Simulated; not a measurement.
`C[O][In]([F])[SH]` + CH₃OH → `C[O][In]([SH])[O]C` + H–F  (ligand exchange at the In–F bond)

Isolated molecules relaxed with PBE0-D4/def2-TZVP; ΔE leaves out vibrations. CCSD(T)/CBS adds triple-zeta CCSD(T) − MP2 to the extrapolated MP2 energy (def2 sets, frozen cores). This one scheme is used for every species. DFT in def2-TZVPP. HSE06 is defined as in plane-wave codes. def2 core potentials past Kr. For In outer-core shells are correlated without core-valence functions, which leaves a few kJ/mol of doubt a bond. One conformer a species, not always the lowest.

`C[O][In]([F])[SH]`:

Z-matrix (Å, degrees):
```
C
O 1 1.412
H 1 1.095 2 109.1
H 1 1.096 2 113.7 3 120.5
H 1 1.096 2 109.9 3 -118.4
In 2 1.961 1 121.8 3 -129.0
S 6 2.345 2 127.7 1 -178.3
F 6 1.948 2 111.8 1 2.3
H 7 1.345 6 92.1 2 0.5
```

CH₃OH:

```xyz
6

C    -0.160    0.048   -0.315
O     0.904   -0.204    0.574
H     0.255    0.029   -1.323
H    -0.616    1.033   -0.152
H    -0.945   -0.716   -0.255
H     0.562   -0.190    1.470
```

`C[O][In]([SH])[O]C`:

Cartesian coordinates in Å:
```
C 0.406 1.844 -2.053
O 1.017 1.870 -0.784
In 0.659 0.465 0.545
S 1.732 0.367 2.646
O -0.716 -0.846 -0.020
C -1.122 -1.901 0.810
H 0.931 1.172 -2.743
H 0.448 2.855 -2.472
H -0.646 1.536 -2.023
H 1.046 -0.735 2.999
H -1.919 -2.454 0.301
H -1.525 -1.559 1.773
H -0.311 -2.614 1.019
```

H–F:

Z-matrix (Å, degrees):
```
F
H 1 0.920
```

```csv
level,ΔE (kJ/mol)
HSE06-D4,39.7
CAM-B3LYP,50.5
CCSD(T)/def2-SVP,42.4
SCS-MP2/def2-TZVPP,34.5
```

What does CCSD(T)/CBS give? (Estimate.)

Computed: +32.8 kJ/mol. The listed levels differ from it by 6.9, 17.7, 9.6, 1.7 kJ/mol.

Largest T1 diagnostic among the species: 0.016.

In def2-TZVPP, CCSD(T) changes the Hartree–Fock value by −22.7 kJ/mol (the triples alone add −3.3 kJ/mol) and MP2 changes it by −26.7 kJ/mol. Leaving LDA and LC-ωPBE aside and taking each functional with its dispersion term where it has one, the values, not all of them listed here, spread over 9.4 kJ/mol, from revPBE-D4 to B97M-V. LDA lies −9.3 kJ/mol from PBE without D4. The D4 term adds −8.5 kJ/mol with B3LYP and −5.0 kJ/mol with PBE0; it sums over pairs of atoms, weighted by their polarisabilities, and B3LYP, whose exchange is more repulsive, gets the larger term.

B3LYP here is the variant with VWN-RPA as its local correlation; programs differ in this.

CCSD(T)/CBS has its own doubt, a few kJ/mol and more with outer-core shells, so smaller differences from it don't rank the levels.

Wall times of runs on species here (2 to 13 atoms): revPBE-D4/def2-TZVPP single point (4 runs), 0.15 to 2.6 s each on 2 to 4 threads, plus one NVIDIA H100 GPU for one of the runs; PBE0-D4/def2-TZVPP single point (4 runs), 0.15 to 2.6 s each on 2 to 4 threads, plus one NVIDIA H100 GPU for one of the runs; B97M-V/def2-TZVPP single point (4 runs), 0.45 to 7 s each on 2 to 4 threads, plus one NVIDIA H100 GPU for one of the runs; PBE0-D4/def2-TZVP vibrational analysis (4 runs), 1.2 s to 2.4 min each on 2 to 4 threads, plus one NVIDIA H100 GPU for one of the runs. They ran on AMD EPYC 7R13 or Intel Xeon at 2.8 GHz (where recorded). Some hosts and some GPUs were shared, so the times are rough. The program was a development build.
